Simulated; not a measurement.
```yaml
crystal:
  periodic: [false, false, false]
  atoms:
    - {symbol: Os, position_ang: [0.417497, 0.042276, -0.296975]}
    - {symbol: C, position_ang: [0.954049, -1.138669, 1.575609]}
    - {symbol: C, position_ang: [-0.456008, -0.810924, 1.609155]}
    - {symbol: C, position_ang: [-0.579643, 0.612864, 1.657874]}
    - {symbol: C, position_ang: [0.751132, 1.182099, 1.656801]}
    - {symbol: C, position_ang: [1.689852, 0.096032, 1.589358]}
    - {symbol: H, position_ang: [1.382036, -2.149704, 1.554433]}
    - {symbol: H, position_ang: [-1.284440, -1.531142, 1.634854]}
    - {symbol: H, position_ang: [-1.523149, 1.172030, 1.716007]}
    - {symbol: H, position_ang: [0.999287, 2.250849, 1.704744]}
    - {symbol: H, position_ang: [2.782946, 0.193677, 1.545771]}
    - {symbol: Cl, position_ang: [2.265266, 0.305377, -1.679768]}
    - {symbol: P, position_ang: [-0.777074, 1.535451, -1.486916]}
    - {symbol: F, position_ang: [-0.239992, 3.025349, -1.439535]}
    - {symbol: F, position_ang: [-2.277263, 1.763945, -1.021302]}
    - {symbol: F, position_ang: [-0.977931, 1.338300, -3.045331]}
    - {symbol: P, position_ang: [-0.536478, -1.561120, -1.547813]}
    - {symbol: F, position_ang: [0.113680, -2.009220, -2.917086]}
    - {symbol: F, position_ang: [-2.045747, -1.354417, -2.002068]}
    - {symbol: F, position_ang: [-0.658030, -2.963071, -0.807806]}
basis:
  gaussian: {orbitals: def2-TZVP, initial_orbitals: start.molden}
total_charge: 1
magnetization: {spin_polarized: true, initial_magnetization: 1}
hamiltonian: {xc: pbe0, dispersion: d4}
scf: {omitted_lower_state_checks: [starts]}
output: {orbitals: {seedname: orbitals}}
```

The file start.molden holds the orbitals of an earlier run on this structure, at another level or in another basis.

```sh
$ dft run in.yaml --threads 6 --pin off --events-out ev --progress --plain --max-ram 7833MiB
```

Task: Does this run fit into the memory that it is given?

Result: No. It has 522 basis functions, and the program plans for 10 GiB where 8 GiB are given.

Cost: the PBE0-D4/def2-TZVP single point behind this (20 atoms in its input) lasted 19 s of wall time on 6 threads of Intel Xeon at 2.5 GHz. The host was shared, so the time is rough. The program was a development build.
